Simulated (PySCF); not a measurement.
Someone meant to run MP2/STO-3G in PySCF on isobutene (C₄H₈), singlet, geometry from GFN2-xTB.

PySCF was given this input:
```python
from pyscf import gto, scf, mp

mol = gto.M(
    atom='''
C    -0.00358310   -0.00726810    1.44953113
C    -0.00031404   -0.00063701    0.12704302
H    -0.00279626    0.90390212    2.02374365
H    -0.00718605   -0.92415062    2.01456675
C     0.00471228    1.26727735   -0.67219236
H     0.00522655    2.14004904   -0.02485143
H     0.88583506    1.30548006   -1.31233657
H    -0.87305594    1.30972549   -1.31666310
C    -0.00135772   -1.26047284   -0.68488177
H    -0.00246558   -1.52423862   -0.49331801
H    -0.87930414   -1.29223249   -1.32972503
H     0.87958687   -1.29647792   -1.32539850
''',
    basis='sto-3g',
    verbose=4,
)

mf = scf.RHF(mol)
mf.kernel()

pt = mp.MP2(mf)
pt.kernel()
print('E(MP2) = %.10f' % pt.e_tot)
```

What the program printed (banner, timings and long lists left out):

```
PySCF version 2.14.0

[INPUT] verbose = 4
[INPUT] num. atoms = 12
[INPUT] num. electrons = 32
[INPUT] charge = 0
[INPUT] spin (= nelec alpha-beta = 2S) = 0
[INPUT] symmetry False subgroup None
[INPUT] Mole.unit = angstrom
[INPUT] Symbol           X                Y                Z      unit          X                Y                Z       unit  Magmom
[INPUT]  1 C     -0.003583100000  -0.007268100000   1.449531130000 AA   -0.006771077677  -0.013734718446   2.739216844731 Bohr   0.0
[INPUT]  2 C     -0.000314040000  -0.000637010000   0.127043020000 AA   -0.000593449592  -0.001203774439   0.240076513838 Bohr   0.0
[INPUT]  3 H     -0.002796260000   0.903902120000   2.023743650000 AA   -0.005284165573   1.708127450214   3.824321244828 Bohr   0.0
[INPUT]  4 H     -0.007186050000  -0.924150620000   2.014566750000 AA   -0.013579666417  -1.746391569647   3.806979417155 Bohr   0.0
[INPUT]  5 C      0.004712280000   1.267277350000  -0.672192360000 AA    0.008904918622   2.394807115365  -1.270259463425 Bohr   0.0
[INPUT]  6 H      0.005226550000   2.140049040000  -0.024851430000 AA    0.009876748076   4.044106578738  -0.046962396504 Bohr   0.0
[INPUT]  7 H      0.885835060000   1.305480060000  -1.312336570000 AA    1.673985654938   2.466999774481  -2.479956700551 Bohr   0.0
[INPUT]  8 H     -0.873055940000   1.309725490000  -1.316663100000 AA   -1.649836618025   2.475022474462  -2.488132657321 Bohr   0.0
[INPUT]  9 C     -0.001357720000  -1.260472840000  -0.684881770000 AA   -0.002565718954  -2.381948455053  -1.294238973007 Bohr   0.0
[INPUT] 10 H     -0.002465580000  -1.524238620000  -0.493318010000 AA   -0.004659270938  -2.880393540285  -0.932235931215 Bohr   0.0
[INPUT] 11 H     -0.879304140000  -1.292232490000  -1.329725030000 AA   -1.661644004796  -2.441965495365  -2.512816127679 Bohr   0.0
[INPUT] 12 H      0.879586870000  -1.296477920000  -1.325398500000 AA    1.662178287063  -2.449988195346  -2.504640170909 Bohr   0.0

nuclear repulsion = 128.318788662383
number of shells = 20
number of NR pGTOs = 84
number of NR cGTOs = 28
basis = sto-3g
ecp = {}

******** <class 'pyscf.scf.hf.RHF'> ********
method = RHF
initial guess = minao
damping factor = 0
level_shift factor = 0
DIIS = <class 'pyscf.scf.diis.CDIIS'>
diis_start_cycle = 1
diis_space = 8
diis_damp = 0
SCF conv_tol = 1e-09
SCF conv_tol_grad = None
SCF max_cycles = 50
direct_scf = True
direct_scf_tol = 1e-13
Set gradient conv threshold to 3.16228e-05
Initial guess from minao.
init E= -153.52434431844
  HOMO = -0.188986684824225  LUMO = 0.186687242856751  gap/eV = 10.22261
cycle= 1 E= -151.157575036004  delta_E= 2.37  |g|= 0.261  |ddm|= 4.31
  HOMO = -0.298671406261794  LUMO = 0.318487435375956  gap/eV = 16.79375
cycle= 2 E= -151.183394252442  delta_E= -0.0258  |g|= 0.0718  |ddm|= 0.44
  HOMO = -0.308667882794832  LUMO = 0.313578599663045  gap/eV = 16.93219
cycle= 3 E= -151.185062638841  delta_E= -0.00167  |g|= 0.0261  |ddm|= 0.146
  HOMO = -0.308701913720706  LUMO = 0.31360467558226  gap/eV = 16.93382
cycle= 4 E= -151.185298740613  delta_E= -0.000236  |g|= 0.00484  |ddm|= 0.0412
  HOMO = -0.307888590904561  LUMO = 0.314540112425579  gap/eV = 16.93715
cycle= 5 E= -151.185305369846  delta_E= -6.63e-06  |g|= 0.00109  |ddm|= 0.00614
  HOMO = -0.307758713835298  LUMO = 0.314666636906936  gap/eV = 16.93706
cycle= 6 E= -151.185306063535  delta_E= -6.94e-07  |g|= 0.000381  |ddm|= 0.00245
  HOMO = -0.307824721492683  LUMO = 0.314601499562079  gap/eV = 16.93708
cycle= 7 E= -151.185306148881  delta_E= -8.53e-08  |g|= 4.87e-05  |ddm|= 0.00104
  HOMO = -0.307814740965573  LUMO = 0.314611506422656  gap/eV = 16.93708
cycle= 8 E= -151.185306150249  delta_E= -1.37e-09  |g|= 6.24e-06  |ddm|= 0.000126
  HOMO = -0.307814559660766  LUMO = 0.314611566841662  gap/eV = 16.93708
cycle= 9 E= -151.18530615027  delta_E= -2.14e-11  |g|= 1.02e-06  |ddm|= 1.57e-05
  HOMO = -0.307815106618279  LUMO = 0.314610991190426  gap/eV = 16.93708
Extra cycle  E= -151.185306150271  delta_E= -6.82e-13  |g|= 2.95e-07  |ddm|= 2.03e-06
converged SCF energy = -151.185306150271

******** <class 'pyscf.mp.mp2.RMP2'> ********
nocc = 16, nmo = 28
E(RMP2) = -151.395724714269  E_corr = -0.210418563997463
E(SCS-RMP2) = -151.414162711991  E_corr = -0.228856561719943
E_corr(same-spin) = -0.0272835173965528
E_corr(oppo-spin) = -0.18313504660091
E(MP2) = -151.3957247143
```

Q: Diagnose this run.

A: Atom 10 was placed far too close to atom 9. The run ends without an error, but with the wrong result: -151.39572 Eh against -154.46720 Eh for the correct input (3.07 Eh). Signs: nuclear repulsion 128.32 Eh in place of 120.43 Eh; MP2 correlation energy -0.2104 Eh in place of -0.2227 Eh. Mend: move it back to a bonding distance.
```diff
-H    -0.00246558   -1.52423862   -0.49331801
+H    -0.00505058   -2.13969210   -0.04633590
```
